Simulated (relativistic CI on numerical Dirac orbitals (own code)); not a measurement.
# Energy levels of Rf XXXVIII

Computed by Dirac-Coulomb-Breit CI, separate exchange-only KLI orbitals for each configuration, model QED (radiative potential, 1s self-energy scaled to tabulated hydrogen-like ionisation energies), unscaled Slater integrals (own radial code, finite nucleus).

Configuration list (outside the closed core [Kr] 4d10): 4f14 5s2 5p5, 4f14 5s 5p6, 4f14 5s2 5p4 5d, 4f14 5s2 5p4 5f, 4f14 5s 5p5 5d, 4f14 5s2 5p4 5g, 4f14 5s 5p5 5f, 4f13 5s2 5p6, 4f14 5p6 5d, 4f14 5s2 5p3 5d 5f, 4f14 5s2 5p4 6s, 4f14 5s 5p5 5g, 4f14 5s 5p4 5d2, 4f14 5s2 5p4 6p, 4f14 5p6 5f, 4f14 5p6 6s, 4f14 5s2 5p3 5f 6s, 4f14 5s 5p4 5d 6s, 4f14 5s 5p5 6s, 4f13 5s2 5p5 5d, 4f14 5s2 5p4 6d, 4f14 5p6 5g, 4f14 5s2 5p3 5f 5g, 4f14 5s 5p4 5d 5g, 4f14 5p5 5d2, 4f14 5p4 5d3, 4f14 5p4 5d2 5f, 4f14 5p4 5d2 5g, 4f14 5s2 5p3 5d 6s, 4f14 5s2 5p2 5d2 6s, 4f14 5s2 5p2 5d 5f 6s, 4f14 5s 5p3 5d2 6s, 4f14 5s2 5p2 5d 5g 6s, 4f14 5s 5p3 5d 5f 6s, 4f14 5s2 5p3 6s2, 4f14 5s2 5p2 5d 6s2, 4f14 5s2 5p2 5f 6s2, 4f14 5s 5p3 5d 6s2, 4f14 5s2 5p2 5g 6s2, 4f14 5s 5p3 5f 6s2. Double excitations out of closed p, d and f shells are left out; levels of such configurations are missing from the list, as are those of other unlisted configurations, and high levels can miss mixing partners. These lack a partner that the ground configuration has and come out too high: 4f13 5s2 5p6, 4f14 5s2 5p4 6s, 4f14 5s2 5p4 6p, 4f13 5s2 5p5 5d, 4f14 5s2 5p4 6d.

The lowest level is 4f14 5s2 5p5 2P°_3/2, with 100 % of that term; Hund's rules for 4f14 5s2 5p5 give 2P° with J = 3/2, in agreement.

| No. | Configuration | Term | J | E (eV) | % | Landé g | Lifetime (s) |
| --- | --- | --- | --- | --- | --- | --- | --- |
| 1 | 4f14 5s2 5p5 | 2P° | 3/2 | 0.000 | 100 | 1.330 |  |
| 2 | 5p4(3P) 5d | 4D | 3/2 | 135.499 | 34 | 1.186 | 1.82e-10 |
| 3 | 5p4(3P) 5d | 4D | 5/2 | 137.894 | 38 | 1.185 | 1.25e-10 |
| 4 | 5p4(3P) 5d | 4P | 1/2 | 138.148 | 49 | 1.688 | 1.75e-11 |
| 5 | 5p4(3P) 5d | 2F | 7/2 | 139.453 | 36 | 1.113 | 7.84e-03 |
| 6 | 5p4(1S) 5d | 2D | 3/2 | 146.601 | 66 | 0.838 | 2.41e-10 |
| 7 | 4f14 5s2 5p5 | 2P° | 1/2 | 156.377 | 100 | 0.660 | 2.23e-08 |
| 8 | 5p4(1D) 5d | 2F | 7/2 | 163.150 | 49 | 1.250 | 9.15e-06 |
| 9 | 5p4(3P) 5d | 4F | 9/2 | 164.070 | 68 | 1.259 | 1.14e-05 |
| 10 | 5p4(3P) 5d | 2P | 1/2 | 167.096 | 57 | 1.225 | 4.33e-12 |
| 11 | 5p4(1S) 5d | 2D | 5/2 | 174.328 | 54 | 1.212 | 1.64e-10 |
| 12 | 5p4(3P) 5d | 2P | 3/2 | 179.207 | 41 | 1.204 | 1.02e-12 |
| 13 | 5p4(3P) 5d | 2D | 5/2 | 182.499 | 58 | 1.178 | 7.28e-13 |
| 14 | 4f14 5s 5p6 | 2S | 1/2 | 253.539 | 89 | 2.002 | 5.69e-13 |
| 15 | 5p4(3P) 5d | 4D | 1/2 | 288.009 | 81 | 0.181 | 2.70e-11 |
| 16 | 5p4(3P) 5d | 4D | 3/2 | 291.848 | 33 | 0.942 | 9.87e-11 |
| 17 | 5p4(3P) 5d | 4F | 5/2 | 294.645 | 49 | 0.987 | 1.04e-11 |
| 18 | 5p4(1D) 5d | 2G | 7/2 | 295.646 | 59 | 1.007 | 3.90e-08 |
| 19 | 5p4(3P) 5d | 2D | 5/2 | 307.659 | 47 | 1.137 | 2.19e-13 |
| 20 | 5p4(1D) 5d | 2S | 1/2 | 307.931 | 35 | 1.794 | 1.63e-13 |
| 21 | 5p4(1D) 5d | 2P | 3/2 | 308.071 | 43 | 1.234 | 2.28e-13 |
| 22 | 5p4(3P) 5d | 4D | 7/2 | 317.358 | 45 | 1.305 | 2.55e-08 |
| 23 | 5p4(3P) 5d | 2P | 3/2 | 320.177 | 50 | 1.289 | 4.24e-11 |
| 24 | 5p4(3P) 5d | 2F | 5/2 | 321.659 | 47 | 1.133 | 1.27e-08 |
| 25 | 5p4(1D) 5d | 2G | 9/2 | 322.084 | 67 | 1.179 | 3.89e-08 |
| 26 | 5p4(1D) 5d | 2D | 5/2 | 323.991 | 53 | 1.261 | 9.46e-11 |
| 27 | 5p4(1D) 5d | 2F | 7/2 | 326.996 | 74 | 1.149 | 3.56e-08 |
| 28 | 5p4(3P) 5d | 2D | 3/2 | 340.370 | 66 | 0.870 | 6.09e-13 |
| 29 | 5p4(3P) 5d | 2P | 1/2 | 344.134 | 67 | 1.091 | 4.48e-13 |
| 30 | 5p4(1D) 5f | 2F° | 5/2 | 344.350 | 39 | 1.003 | 1.28e-12 |
| 31 | 5p4(1D) 5f | 2D° | 3/2 | 345.674 | 40 | 0.851 | 1.25e-12 |
| 32 | 5p4(3P) 5f | 4F° | 7/2 | 346.972 | 44 | 1.130 | 1.10e-12 |
| 33 | 5p4(3P) 5f | 4D° | 1/2 | 348.282 | 65 | 0.220 | 1.19e-12 |
| 34 | 5p4(3P) 5f | 4G° | 9/2 | 349.651 | 33 | 1.095 | 8.27e-13 |
| 35 | 5p4(3P) 5f | 2G° | 9/2 | 353.693 | 53 | 1.178 | 1.14e-12 |
| 36 | 5p4(3P) 5f | 4G° | 11/2 | 355.005 | 68 | 1.211 | 1.01e-12 |
| 37 | 5p4(1S) 5f | 2F° | 5/2 | 355.099 | 53 | 0.977 | 1.05e-12 |
| 38 | 5p4(3P) 5f | 2D° | 3/2 | 357.614 | 44 | 1.055 | 1.35e-12 |
| 39 | 5p4(3P) 5f | 2F° | 7/2 | 361.649 | 55 | 1.104 | 1.17e-12 |
| 40 | 5p4(3P) 5f | 2D° | 5/2 | 363.391 | 43 | 1.016 | 1.11e-12 |
| 41 | 5p4(1S) 5f | 2F° | 7/2 | 364.498 | 63 | 1.146 | 1.13e-12 |
| 42 | 4f14 5s 5p5 5d | 4P° | 1/2 | 388.831 | 90 | 2.424 | 7.12e-13 |
| 43 | 4f14 5s 5p5 5d | 4P° | 3/2 | 393.303 | 59 | 1.478 | 6.37e-13 |
| 44 | 4f14 5s 5p5 5d | 4D° | 5/2 | 397.057 | 44 | 1.251 | 5.17e-13 |
| 45 | 4f14 5s 5p5 5d | 4F° | 7/2 | 397.560 | 46 | 1.210 | 5.52e-13 |
| 46 | 4f14 5s 5p5 5d | 2P° | 1/2 | 406.988 | 70 | 0.468 | 2.46e-13 |
| 47 | 4f14 5s 5p5 5d | 2F° | 5/2 | 408.135 | 59 | 0.979 | 2.49e-13 |
| 48 | 4f14 5s 5p5 5d | 2D° | 3/2 | 408.262 | 49 | 0.885 | 2.47e-13 |
| 49 | 5p4(3P) 6s | 4P | 5/2 | 409.720 | 68 | 1.470 | 1.43e-12 |
| 50 | 5p4(3P) 6s | 2P | 3/2 | 412.050 | 56 | 1.203 | 2.31e-13 |
| 51 | 4f14 5s 5p5 5d | 4F° | 9/2 | 417.754 | 98 | 1.325 | 5.94e-13 |
| 52 | 5p4(1S) 6s | 2S | 1/2 | 417.785 | 64 | 2.005 | 4.46e-13 |
| 53 | 4f14 5s 5p5 5d | 2D° | 5/2 | 422.535 | 52 | 1.323 | 6.08e-13 |
| 54 | 4f14 5s 5p5 5d | 4D° | 7/2 | 424.682 | 59 | 1.311 | 6.27e-13 |
| 55 | 4f14 5s 5p5 5d | 2D° | 3/2 | 429.243 | 52 | 1.049 | 4.29e-13 |
| 56 | 4f14 5s 5p5 5d | 2F° | 7/2 | 433.496 | 72 | 1.182 | 2.74e-13 |
| 57 | 4f14 5s 5p5 5d | 2D° | 5/2 | 437.071 | 56 | 1.131 | 2.91e-13 |
| 58 | 4f14 5s 5p5 5d | 2P° | 1/2 | 443.139 | 69 | 0.608 | 3.38e-13 |
| 59 | 4f14 5s 5p5 5d | 2P° | 3/2 | 447.277 | 57 | 1.267 | 2.22e-13 |
| 60 | 5p4(3P) 6p | 4P° | 3/2 | 458.627 | 31 | 1.473 | 4.06e-13 |
| 61 | 5p4(3P) 6p | 2D° | 5/2 | 459.345 | 37 | 1.204 | 4.07e-13 |
| 62 | 5p4(1S) 5d | 2D | 3/2 | 462.151 | 50 | 0.807 | 2.87e-13 |
| 63 | 5p4(1S) 6p | 2P° | 1/2 | 466.384 | 73 | 0.664 | 4.09e-13 |
| 64 | 5p3(2P°) 5d<3F°> 5f | 4I | 9/2 | 479.354 | 30 | 0.899 |  |
| 65 | 5p3(2P°) 5d<3D°> 5f | 4H | 7/2 | 480.643 | 30 | 0.882 |  |
| 66 | 5p4(1S) 5d | 2D | 5/2 | 481.618 | 40 | 1.193 | 1.01e-09 |
| 67 | 5p3(2P°) 5d<3P°> 5f | 4G | 5/2 | 483.829 | 49 | 0.606 |  |
| 68 | 5p3(2P°) 5d<3F°> 5f | 4I | 11/2 | 484.299 | 20 | 1.012 |  |
| 69 | 4f14 5s2 5p3 5d 5f | 4F | 3/2 | 484.376 | 26 | 0.907 |  |
| 70 | 5p3(2P°) 5d<3D°> 5f | 4D | 1/2 | 484.649 | 44 | 0.307 |  |

Energies count from the lowest computed level; ° marks odd parity; lifetimes are radiative, by E1, M1, E2, M2, E3 decay to levels of this space only; some are left blank where a channel outside the calculation adds to the decay or the decay crosses a small, uncertain gap. Percentages are summed over parent terms; the parents shown are those of the largest component, closed shells are left out there, and <> holds an intermediate term.

The mean weight of the leading LS term, summed over parents, in these 70 levels is 54 %, and that of the leading jj configuration (from the same eigenvectors) 96 %, so jj coupling describes them better and the LS labels are nominal.

At this charge energies of transitions that change n are usually good to better than 1 %, and those within a shell (Δn = 0) to a few per cent.

LS names give the leading component of a level, which can be under half, so a name can repeat, a term be missing and a line seem to break the LS rules.

Timing: the run behind this took 11 s of wall time on one thread of Arm Neoverse V2. The host was shared with other jobs.
